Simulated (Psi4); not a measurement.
H₂Sb, charge +1, singlet, geometry from GFN2-xTB (a state made from the parent by changing its charge) (all electrons, no relativity), atoms displaced at random by about 0.002 Å a coordinate; BLYP/3-21G (Psi4 1.11).

The Psi4 input:
```
memory 2 GB

molecule mol {
1 1
  Sb    0.003741    0.044823   -0.000001
  H    -1.229788   -1.141543   -0.030103
  H     1.186341   -1.190130   -0.077581
}

set basis 3-21g
set reference rks
set scf_type pk

energy('blyp')
print_variables()
```

Problem. What does Psi4 print? Leave out banner, timings and long lists.

Solution. 
```
   => Loading Basis Set <=

    Name: 3-21G
    Role: ORBITAL
    Keyword: BASIS

         ---------------------------------------------------------
                                   SCF
               by Justin Turney, Rob Parrish, Andy Simmonett
                          and Daniel G. A. Smith
                              RKS Reference
         ---------------------------------------------------------

  ==> Geometry <==

    Molecular point group: cs
    Full point group: Cs

    Geometry (in Angstrom), charge = 1, multiplicity = 1:

       Center              X                  Y                   Z               Mass
    ------------   -----------------  -----------------  -----------------  -----------------
         SB           0.019872180166    -0.000417643569     0.000000000000   120.903812000000
         H           -1.166650747769     1.233327691452     0.000000000000     1.007825032230
         H           -1.217316962880    -1.183225046715     0.000000000000     1.007825032230

  Running in cs symmetry.

  Rotational constants: A =      5.78720  B =      5.72609  C =      2.87824 [cm^-1]
  Rotational constants: A = 173495.80574  B = 171663.72352  C =  86287.45117 [MHz]
  Nuclear repulsion =   31.753075448023306

  Charge       = 1
  Multiplicity = 1
  Electrons    = 52
  Nalpha       = 26
  Nbeta        = 26

  ==> Algorithm <==

  SCF Algorithm Type is PK.
  DIIS enabled.
  MOM disabled.
  Fractional occupation disabled.
  Guess Type is SAD.
  Energy threshold   = 1.00e-06
  Density threshold  = 1.00e-06
  Integral threshold = 1.00e-12

  ==> Primary Basis <==

  Basis Set: 3-21G
    Blend: 3-21G
    Number of shells: 17
    Number of basis functions: 37
    Number of Cartesian functions: 37
    Spherical Harmonics?: false
    Max angular momentum: 2

  ==> DFT Potential <==

   => LibXC <=

    Version 7.1.2
    S. Lehtola, C. Steigemann, M. J. T. Oliveira, and M. A. L. Marques,  SoftwareX 7, 1–5 (2018) (10.1016/j.softx.2017.11.002)

   => Composite Functional: BLYP <=

    BLYP GGA Exchange-Correlation Functional

    P.J. Stephens et. al., J. Phys. Chem., 98, 11623-11627, 1994
    B. Miehlich et. al., Chem. Phys. Lett., 157(3), 200-206 1989

    Deriv               =              1
    GGA                 =           TRUE
    Meta                =          FALSE

    Exchange Hybrid     =          FALSE
    MP2 Hybrid          =          FALSE

   => Exchange Functionals <=

    1.0000     XC_GGA_X_B88

   => Correlation Functionals <=
[...]
   @RKS iter   1: -6289.46052681345191   -3.00214e+00   1.93586e-02 ADIIS/DIIS
   @RKS iter   2: -6289.51662543328075   -5.60986e-02   8.82867e-03 ADIIS/DIIS
   @RKS iter   3: -6289.55773288629280   -4.11075e-02   3.93857e-03 ADIIS/DIIS
   @RKS iter   4: -6289.57278947002396   -1.50566e-02   4.27736e-04 ADIIS/DIIS
   @RKS iter   5: -6289.57297365088652   -1.84181e-04   2.16711e-05 DIIS
   @RKS iter   6: -6289.57297406495854   -4.14072e-07   8.33550e-07 DIIS
  Energy and wave function converged.

  ==> Post-Iterations <==

   Electrons on quadrature grid:
      Ntotal   =   52.0000027889 ; deviation = 2.789e-06

    Orbital Energies [Eh]
    ---------------------

    Doubly Occupied:

[...]
    Virtual:

[...]
    Final Occupation by Irrep:
             Ap   App
    DOCC [    19,    7 ]
    NA   [    19,    7 ]
    NB   [    19,    7 ]

  @RKS Final Energy: -6289.57297406495854

   => Energetics <=

    Nuclear Repulsion Energy =             31.7530754480233064
    One-Electron Energy =               -8714.2269227896049415
    Two-Electron Energy =                2559.4444254708000699
    DFT Exchange-Correlation Energy =    -166.5435521941763568
    Empirical Dispersion Energy =           0.0000000000000000
    VV10 Nonlocal Energy =                  0.0000000000000000
    Total Energy =                      -6289.5729740649585437

Computation Completed

Properties will be evaluated at   0.000000,   0.000000,   0.000000 [a0]

Properties computed using the SCF density matrix

 Multipole Moments:

 ------------------------------------------------------------------------------------
     Multipole            Electronic (a.u.)      Nuclear  (a.u.)        Total (a.u.)
 ------------------------------------------------------------------------------------

 L = 1.  Multiply by 2.5417464519 to convert [e a0] to [Debye]
 Dipole X            :          2.2675502           -2.5898442           -0.3222940
 Dipole Y            :         -0.0476700            0.0544294            0.0067595
 Dipole Z            :          0.0000000            0.0000000            0.0000000
 Magnitude           :                                                    0.3223648

 ------------------------------------------------------------------------------------

  Variable Map:
  ----------------------------------------------------------------------------
[...]
  Array Variable Map:
  ----------------------------------------------------------------------------
[...]
[...]
```
